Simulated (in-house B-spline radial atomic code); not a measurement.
**Pa X (Pa9+): [Xe] 4f14 5d10 6s2 6p2**

Computed with a B-spline radial code for spherical atoms: Dirac-Kohn-Sham LC-wPBE, spherical fractional occupations, Fermi nucleus of rms radius 5.69952 fm.

Screening seen three ways: the hydrogenic charge with the same mean radius, Z_r = [3n² - l(l+1)]/(2<r>), the one with the same energy, Z_e = n√(-2ε), and Slater's rules. Values are occupation-weighted means over j. An effective charge above Z reflects the relativistic contraction of the inner shells.

```csv
shell,electrons,ε (eV),<r> (bohr),Z_r,Z_e,Slater
1s,2,-112760,0.01388,108.06,91.04,90.70
2s,2,-21077,0.0575,104.34,78.72,86.85
2p,6,-17923,0.05333,93.75,72.59,86.85
3s,2,-5396.6,0.1496,90.22,59.75,79.75
3p,6,-4501.9,0.1527,81.85,54.57,79.75
3d,10,-3575.9,0.1402,74.87,48.64,69.85
4s,2,-1460,0.3257,73.69,41.44,63.25
4p,6,-1162.8,0.3482,66.05,36.98,63.25
4d,10,-820.31,0.3642,57.67,31.06,51.85
4f,14,-474.89,0.3622,49.69,23.63,40.45
5s,2,-418.85,0.6809,55.07,27.74,33.35
5p,6,-325.72,0.7593,48.07,24.46,33.35
5d,10,-215.67,0.887,38.89,19.91,19.85
6s,2,-157.47,1.388,38.91,20.41,14.65
6p,2,-122.67,1.581,33.52,18.02,14.65
```

The least bound orbital is 6p3/2 at -118.6 eV, and it is also the most diffuse (<r> = 1.626 bohr).

Spin-orbit splittings of the orbital energies (j = l + 1/2 above j = l - 1/2 when positive): 2p 3625 eV, 3p 832.7 eV, 3d 169.9 eV, 4p 215.9 eV, 4d 39.87 eV, 4f 10.29 eV, 5p 50.81 eV, 5d 7.756 eV, 6p 12.26 eV.

For the 1s electron the small component carries 12.4 % of the norm, the zero-frequency Breit interaction raises the level by 492 eV, self-energy by 335.2 eV, and vacuum polarisation lowers it by 82.32 eV.

Caution: exact exchange at fractional occupations of open shells leaves self-interaction of up to several eV.

Timing: the run behind this took 14 s (wall time) on one thread (processor not recorded).
